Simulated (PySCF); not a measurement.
Compound: B(NH2Me)F3, CH5BF3N.
Bonds: B1–N2, B1–F9, B1–F10, B1–F11, N2–C3. Hydrogens: H4, H5 on N2; H6, H7, H8 on C3.

The closed-shell ground state was solved at several levels (PySCF, density fitting, gas phase, non-relativistic). Isolated species at its PBE0-D3(BJ)/def2-SVP geometry, gas phase.

| level | basis functions | total energy (Eh) | HOMO (eV) | LUMO (eV) | gap (eV) | dipole (D) |
| --- | --- | --- | --- | --- | --- | --- |
| B3LYP/pcJ-1 | 212 | -420.4808 | -9.70 | -0.02 | 9.68 | 6.28 |
| B3LYP/pcSseg-1 | 127 | -420.4389 | -9.71 | -0.05 | 9.66 | 6.28 |
| PBE0/pcSseg-1 | 127 | -419.9971 | -9.98 | 0.34 | 10.32 | 6.31 |

(1) Estimate the row for CAM-B3LYP/def2-SVPD, a basis of 169 functions; the other rows only guide the guess.

(2) Over all these levels, which gives the widest orbital gap and which the narrowest?

(3) How far do the dipole and the HOMO energy spread over the levels?

## Answers

(1) Total energy -420.0469 Eh, HOMO -11.59 eV, LUMO 0.46 eV, gap 12.05 eV, dipole 6.24 D.

(2) CAM-B3LYP/def2-SVPD (range-separated hybrid) has the widest, 12.05 eV, and B3LYP/pcSseg-1 (global hybrid, 20 % exact exchange) the narrowest, 9.66 eV. Functional and basis both differ between the two, so the spread mixes both effects.

(3) The dipole runs from 6.24 to 6.31 D (mean 6.27 D) and the HOMO from -11.59 to -9.70 eV.

Wall time of the runs with 11 atoms in the input: B3LYP/pcSseg-1 NMR shielding, 8.7 s; PBE0/pcSseg-1 NMR shielding, 14 s; TDDFT CAM-B3LYP/def2-SVPD, 32 s; B3LYP/pcJ-1 indirect spin-spin coupling, 39 s. They ran on one thread of Arm Neoverse V1. The times give a sense of scale, and aren't a controlled comparison. The hosts were shared with other jobs.
